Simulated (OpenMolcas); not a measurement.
# CH6FNSi (SMILES NC(F)[SiH3]): the energy, rung by rung

The species is CH6FNSi (10 atoms), meant as a singlet with charge 0. As SMILES, `NC(F)[SiH3]`. The shape is that of a PBE0-D4/def2-TZVP optimisation. This is one conformer, not always the lowest.

```xyz
10

N    -0.7093    1.1062   -0.6837
C     0.4555    0.4785   -0.2153
F     1.3098    0.0392   -1.2663
Si    0.0435   -1.0402    0.8587
H    -1.3146    0.4922   -1.2103
H    -0.5336    1.9535   -1.2067
H     1.0509    1.2062    0.3454
H    -0.9423   -1.8721    0.1176
H    -0.5511   -0.5888    2.1424
H     1.2742   -1.8259    1.1211
```

Each level gives the energy change with the N1–C2 bond stretched from 1.404 to 2.526 Å (eV). The values are calculated.

```tsv
level	kind	program	value (eV)	less CCSD(T)/cc-pVDZ	CPU time (all runs)
HF/cc-pVDZ (unrestricted)	Hartree–Fock	OpenMolcas	3.20	-0.72	26 s
SVWN5/cc-pVDZ (restricted)	LDA	OpenMolcas	4.62	+0.70	2.2 min
BLYP/cc-pVDZ (restricted)	GGA	OpenMolcas	3.78	-0.14	2.7 min
r2SCAN/cc-pVDZ (restricted)	meta-GGA	OpenMolcas	4.36	+0.44	3.3 min
PBE0/cc-pVDZ (restricted)	global hybrid	OpenMolcas	4.71	+0.79	2.4 min
B2PLYP/cc-pVDZ (restricted)	double hybrid	OpenMolcas	4.37	+0.45	1.9 min
MP2/cc-pVDZ (restricted)	perturbation theory	OpenMolcas	4.52	+0.60	33 s
CCSD(T)/cc-pVDZ (restricted)	coupled cluster or CI	OpenMolcas	3.92	0.00	4.3 min
```

Differences are taken from CCSD(T)/cc-pVDZ (restricted) for orientation; it has basis-set and higher-order errors of its own. At this stretch a single reference begins to fail. The first shape isn't each level's own minimum. The values span 3.20 to 4.71 eV. Spin contamination of the reference (⟨S²⟩ at least 0.1 too high) touches HF/cc-pVDZ. CPU times are rough (shared hosts, several kinds of processor): they show what a rung costs within a factor of a few.

Hardware for the timed runs behind this: one thread of AMD EPYC 7R43 (Zen 3). The machines were shared with other jobs.
